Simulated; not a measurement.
Question: The mean radii <r> (bohr) of the occupied orbitals of an atom or ion are listed with their occupations. All-electron calculation, non-relativistic Kohn-Sham, exchange-only PBE, spin-polarised, spherical densities, point nucleus. Program: a radial shooting solver on a logarithmic mesh with Libxc functionals.

orbital  occ.      <r>
1s up       1  0.01801
1s down     1  0.01801
2s up       1  0.07568
2s down     1  0.07568
2p up       3  0.06389
2p down     3  0.06389
3s up       1   0.1899
3s down     1   0.1899
3p up       3   0.1806
3p down     3   0.1806
3d up       5   0.1572
3d down     5   0.1572
4s up       1   0.4131
4s down     1   0.4131
4p up       3   0.4150
4p down     3   0.4150
4d up       5   0.4172
4d down     5   0.4172
4f up       7   0.4204
4f down     7   0.4203
5s up       1   0.9025
5s down     1   0.9022
5p up       3   0.9613
5p down     3   0.9602
5d up       5    1.160
5d down     5    1.150
6s up       1    2.279
6s down     1    2.265
6p up       3    2.705

Name the element and its charge. Open shells, if any, are filled with parallel spins first.

Answer: Z = 84, polonium, charge +1: Po+ in [Hg] 6p3. The 1s radius gives Z: for a bare nucleus <r> = 1.5/Z, 0.01786 bohr for Z = 84, and screening makes it slightly larger (0.01801 here). The occupations add up to 83, and the charge is Z minus that.

Time and hardware: the run behind this took 0.33 s on one thread (processor not recorded).
